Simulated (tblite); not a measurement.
Record of a relaxation.

Species: C10H6NP.
Numbering: `[N:1]#[C:2][c:3]1[cH:4][p:5][c:6]2[cH:7][cH:8][cH:9][cH:10][c:11]2[cH:12]1` (hydrogens: H13 on C4; H14 on C7; H15 on C8; H16 on C9; H17 on C10; H18 on C12)

Computed with GFN2-xTB (tblite), gas phase: L-BFGS steps from a force-field or distance-geometry start until the largest atomic force falls under 0.01 eV/Å. 6 of its 35 geometries are shown.

Step 0: E = -811.6179 eV, largest atomic force 3.094 eV/Å
```
atom  x, y, z in Å  |  force x, y, z in eV/Å
N1      4.561    1.379   -0.695   -2.166  -1.069   0.579
C2      3.551    0.870   -0.411    1.597   0.742  -0.363
C3      2.329    0.224   -0.036   -1.055   1.100  -0.833
C4      2.389   -0.924    0.721   -1.877  -1.968   1.293
P5      0.920   -1.880    1.290    0.976   2.451  -1.617
C6     -0.433   -0.849    0.535    1.438  -1.244   0.899
C7     -1.741   -1.285    0.760   -0.676   0.079  -0.063
C8     -2.816   -0.574    0.248   -0.026  -0.783   0.442
C9     -2.590    0.567   -0.503    0.593   0.805  -0.391
C10    -1.292    1.010   -0.728   -1.172   0.307  -0.311
C11    -0.182    0.317   -0.223    0.458   0.128  -0.029
C12     1.112    0.812   -0.484    1.204  -0.238   0.195
H13     3.348   -1.328    1.048   -0.292   0.166  -0.156
H14    -1.933   -2.187    1.345    0.204   0.272  -0.162
H15    -3.840   -0.916    0.424    0.444   0.109  -0.043
H16    -3.438    1.129   -0.900    0.337  -0.171   0.096
H17    -1.150    1.919   -1.319    0.078  -0.369   0.246
H18     1.198    1.722   -1.084   -0.065  -0.316   0.217
```

Step 7: E = -812.0224 eV, largest atomic force 0.308 eV/Å
```
atom  x, y, z in Å  |  force x, y, z in eV/Å
N1      4.506    1.351   -0.680    0.081   0.004   0.003
C2      3.520    0.845   -0.392   -0.030   0.032  -0.029
C3      2.292    0.232   -0.047   -0.107  -0.017   0.025
C4      2.322   -0.933    0.730   -0.135  -0.100   0.050
P5      0.940   -1.806    1.239   -0.141  -0.232   0.146
C6     -0.392   -0.854    0.541   -0.003  -0.017   0.013
C7     -1.720   -1.281    0.760    0.039  -0.018   0.012
C8     -2.788   -0.587    0.253    0.008   0.039  -0.006
C9     -2.571    0.574   -0.499    0.053  -0.005  -0.013
C10    -1.295    1.008   -0.729   -0.034   0.053  -0.020
C11    -0.171    0.319   -0.222   -0.052   0.010  -0.015
C12     1.123    0.811   -0.486   -0.082   0.143  -0.099
H13     3.286   -1.317    1.035    0.046  -0.027   0.018
H14    -1.907   -2.175    1.339    0.157  -0.027   0.026
H15    -3.803   -0.916    0.426    0.084  -0.060   0.036
H16    -3.414    1.121   -0.897    0.043  -0.015   0.014
H17    -1.135    1.903   -1.309    0.078   0.084  -0.056
H18     1.198    1.710   -1.075   -0.007   0.153  -0.106
```

Step 14: E = -812.0400 eV, largest atomic force 0.041 eV/Å
```
atom  x, y, z in Å  |  force x, y, z in eV/Å
N1      4.496    1.336   -0.671    0.037  -0.006   0.006
C2      3.505    0.836   -0.387    0.027  -0.012   0.011
C3      2.272    0.229   -0.044   -0.015   0.011  -0.009
C4      2.296   -0.941    0.733    0.003   0.002   0.000
P5      0.921   -1.822    1.248   -0.019   0.005  -0.006
C6     -0.384   -0.847    0.538   -0.008   0.017  -0.007
C7     -1.707   -1.280    0.761    0.003   0.018  -0.013
C8     -2.776   -0.587    0.256    0.006   0.001  -0.001
C9     -2.565    0.575   -0.500   -0.008  -0.012   0.007
C10    -1.294    1.018   -0.734   -0.023   0.001  -0.001
C11    -0.170    0.328   -0.227   -0.039   0.009  -0.008
C12     1.118    0.828   -0.497   -0.037   0.003  -0.004
H13     3.266   -1.318    1.033    0.020  -0.020   0.011
H14    -1.866   -2.178    1.344    0.028   0.027  -0.014
H15    -3.784   -0.931    0.435    0.018  -0.001   0.001
H16    -3.411    1.118   -0.895    0.013  -0.024   0.015
H17    -1.120    1.913   -1.315   -0.026  -0.010   0.005
H18     1.194    1.730   -1.090    0.022  -0.010   0.008
```

Step 20: E = -812.0415 eV, largest atomic force 0.062 eV/Å
```
atom  x, y, z in Å  |  force x, y, z in eV/Å
N1      4.507    1.323   -0.661    0.027  -0.008   0.007
C2      3.510    0.831   -0.383   -0.050  -0.031   0.018
C3      2.271    0.230   -0.044    0.009   0.013  -0.009
C4      2.296   -0.942    0.734   -0.003   0.026  -0.018
P5      0.917   -1.818    1.244    0.003  -0.003   0.004
C6     -0.384   -0.839    0.534    0.015   0.010  -0.011
C7     -1.703   -1.276    0.758   -0.002  -0.013   0.013
C8     -2.776   -0.589    0.257   -0.001   0.003  -0.002
C9     -2.570    0.573   -0.499   -0.002   0.004  -0.001
C10    -1.302    1.021   -0.736    0.030   0.006  -0.005
C11    -0.175    0.335   -0.231    0.035   0.007  -0.001
C12     1.117    0.831   -0.498    0.010   0.025  -0.014
H13     3.264   -1.323    1.035   -0.003   0.008  -0.007
H14    -1.849   -2.173    1.343   -0.023  -0.026   0.016
H15    -3.781   -0.937    0.439   -0.013  -0.009   0.004
H16    -3.419    1.111   -0.892   -0.016   0.001  -0.004
H17    -1.134    1.916   -1.319   -0.017  -0.002   0.001
H18     1.201    1.732   -1.091    0.002  -0.011   0.008
```

Step 27: E = -812.0422 eV, largest atomic force 0.021 eV/Å
```
atom  x, y, z in Å  |  force x, y, z in eV/Å
N1      4.518    1.307   -0.650    0.011  -0.013   0.010
C2      3.513    0.826   -0.379   -0.006   0.014  -0.010
C3      2.270    0.233   -0.046    0.003   0.001   0.000
C4      2.295   -0.938    0.730   -0.003   0.002   0.000
P5      0.917   -1.815    1.242    0.002  -0.005   0.002
C6     -0.384   -0.836    0.532    0.006   0.003   0.004
C7     -1.702   -1.276    0.760    0.005   0.004  -0.006
C8     -2.776   -0.591    0.258   -0.001  -0.002   0.000
C9     -2.571    0.571   -0.498   -0.006  -0.002  -0.001
C10    -1.304    1.023   -0.737   -0.002  -0.003   0.004
C11    -0.174    0.340   -0.234    0.002  -0.002   0.001
C12     1.117    0.837   -0.501    0.001  -0.008   0.001
H13     3.263   -1.320    1.031   -0.002   0.008  -0.007
H14    -1.849   -2.174    1.345    0.006   0.008  -0.004
H15    -3.780   -0.941    0.441   -0.004   0.003  -0.001
H16    -3.423    1.107   -0.890   -0.004   0.004  -0.004
H17    -1.145    1.919   -1.321    0.010  -0.005   0.003
H18     1.205    1.737   -1.094   -0.018  -0.007   0.007
```

Step 34: E = -812.0425 eV, largest atomic force 0.007 eV/Å
```
atom  x, y, z in Å  |  force x, y, z in eV/Å
N1      4.528    1.293   -0.640   -0.004  -0.002   0.002
C2      3.515    0.825   -0.379    0.006   0.003  -0.002
C3      2.269    0.237   -0.049    0.000  -0.001   0.001
C4      2.294   -0.935    0.727    0.002  -0.002   0.002
P5      0.919   -1.813    1.241    0.004   0.001  -0.001
C6     -0.383   -0.836    0.532   -0.001  -0.002   0.001
C7     -1.702   -1.276    0.760    0.002  -0.001   0.001
C8     -2.776   -0.592    0.258    0.002  -0.002   0.003
C9     -2.573    0.570   -0.498   -0.001  -0.002   0.001
C10    -1.305    1.022   -0.737   -0.005   0.000   0.000
C11    -0.175    0.340   -0.234   -0.004   0.000   0.000
C12     1.115    0.838   -0.502    0.000   0.000   0.002
H13     3.265   -1.314    1.025   -0.001  -0.003   0.001
H14    -1.847   -2.173    1.345    0.000   0.001   0.000
H15    -3.781   -0.943    0.442    0.002   0.004  -0.003
H16    -3.425    1.106   -0.891    0.002   0.001  -0.001
H17    -1.144    1.918   -1.320    0.000   0.002  -0.002
H18     1.198    1.740   -1.094   -0.002   0.005  -0.003
```

Q: Summarise the path.

A: The energy falls by 9.79 kcal/mol from step 0 to step 34; nine tenths of that is first reached at step 5. It falls at every step. The largest force goes from 3.094 to 0.007 eV/Å. Among the bonds C4–P5 changes most, from 1.842 to 1.711 Å; the atoms move by 0.060 Å rms after alignment.

Q: Follow the three bonds and two angles with the largest change from start to end.

A: 
| step | E above end (kcal/mol) | largest force (eV/Å) | C4–P5 (Å) | P5–C6 (Å) | C3–C12 (Å) | C3–C4–H13 (°) | P5–C4–H13 (°) |
| --- | --- | --- | --- | --- | --- | --- | --- |
| 0 | 9.79 | 3.094 | 1.842 | 1.861 | 1.424 | 120.8 | 114.6 |
| 1 | 6.22 | 7.142 | 1.764 | 1.813 | 1.384 | 118.0 | 118.0 |
| 3 | 1.79 | 1.272 | 1.733 | 1.799 | 1.394 | 117.3 | 118.2 |
| 4 | 1.30 | 0.576 | 1.725 | 1.795 | 1.386 | 117.5 | 118.1 |
| 6 | 0.61 | 0.333 | 1.712 | 1.782 | 1.377 | 118.1 | 117.3 |
| 7 | 0.46 | 0.308 | 1.712 | 1.779 | 1.376 | 118.1 | 117.1 |
| 9 | 0.16 | 0.247 | 1.714 | 1.777 | 1.377 | 117.7 | 116.9 |
| 10 | 0.10 | 0.100 | 1.713 | 1.777 | 1.377 | 117.4 | 117.0 |
| 12 | 0.07 | 0.084 | 1.712 | 1.777 | 1.377 | 117.2 | 117.2 |
| 13 | 0.06 | 0.054 | 1.712 | 1.777 | 1.377 | 117.2 | 117.2 |
| 15 | 0.05 | 0.062 | 1.712 | 1.777 | 1.377 | 117.4 | 117.2 |
| 16 | 0.04 | 0.068 | 1.712 | 1.777 | 1.377 | 117.5 | 117.2 |
| 18 | 0.03 | 0.036 | 1.712 | 1.776 | 1.378 | 117.6 | 117.2 |
| 19 | 0.03 | 0.043 | 1.712 | 1.776 | 1.378 | 117.6 | 117.2 |
| 21 | 0.02 | 0.051 | 1.711 | 1.776 | 1.378 | 117.6 | 117.1 |
| 22 | 0.01 | 0.032 | 1.711 | 1.776 | 1.378 | 117.6 | 117.1 |
| 24 | 0.01 | 0.032 | 1.711 | 1.776 | 1.378 | 117.6 | 117.0 |
| 25 | 0.01 | 0.035 | 1.711 | 1.776 | 1.378 | 117.6 | 117.1 |
| 27 | 0.01 | 0.021 | 1.711 | 1.776 | 1.378 | 117.5 | 117.2 |
| 28 | 0.01 | 0.026 | 1.711 | 1.776 | 1.378 | 117.5 | 117.2 |
| 30 | 0.00 | 0.027 | 1.711 | 1.776 | 1.378 | 117.3 | 117.3 |
| 31 | 0.00 | 0.015 | 1.711 | 1.776 | 1.378 | 117.3 | 117.3 |
| 33 | 0.00 | 0.010 | 1.711 | 1.776 | 1.378 | 117.3 | 117.3 |
| 34 | 0.00 | 0.007 | 1.711 | 1.776 | 1.378 | 117.4 | 117.2 |
